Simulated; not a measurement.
A search over several starts for the lowest SCF solution of cis-Ni(CN)2(CO)2 (NiC4N2O2) at the given spin, in a small basis.

```yaml
crystal:
  periodic: [false, false, false]
  atoms:
    - {symbol: Ni, position_ang: [-0.082872, -0.082870, 0.000745]}
    - {symbol: C, position_ang: [1.755894, -0.016626, -0.028061]}
    - {symbol: N, position_ang: [2.917187, -0.067307, -0.047153]}
    - {symbol: C, position_ang: [-0.016676, 1.756079, 0.013875]}
    - {symbol: N, position_ang: [-0.067352, 2.917485, 0.023888]}
    - {symbol: C, position_ang: [-1.899584, 0.112091, 0.030598]}
    - {symbol: O, position_ang: [-3.010927, 0.292075, 0.049112]}
    - {symbol: C, position_ang: [0.112153, -1.899745, -0.015940]}
    - {symbol: O, position_ang: [0.292178, -3.011181, -0.027053]}
basis:
  gaussian: {orbitals: def2-SVP, initial_orbitals: start.molden}
hamiltonian: {xc: pbe, dispersion: d4}
output: {orbitals: {seedname: orbitals}}
```

The file start.molden holds the orbitals of an earlier run on this structure, at another level or in another basis.

```sh
$ dft run in.yaml --threads 4 --pin off --events-out ev --progress --plain --max-ram 8704MiB
```

Shortened log:

```
Functional definition: PBE
1654 factors; their error is unknown
mean field evaluation 1: about -52232.2644 eV, gradient 9.1e0 eV
mean field evaluation 2: about -52232.5988 eV, gradient 7.8e-1 eV
mean field evaluation 4: about -52232.5255 eV, gradient 1.9e-1 eV
mean field evaluation 8: about -51810.4885 eV, gradient 3.4e2 eV
mean field evaluation 16: about -52232.6003 eV, gradient 3.2e-1 eV
mean field -52232.52557440 eV, -1919.5099103818 hartree, gradient 6.6e-5 eV, S^2 0.000000; 1 other end points of the search recorded, 0 dependent functions left out
reference -52232.52562230 eV, -1919.5099121421 hartree; 41, 41 occupied and 102, 102 virtual orbitals, 1654 factors
Total energy: -52232.81942040 eV, -1919.5207090233 hartree
```

It took 4.1 s on 4 threads of Arm Neoverse N1 on a shared host.
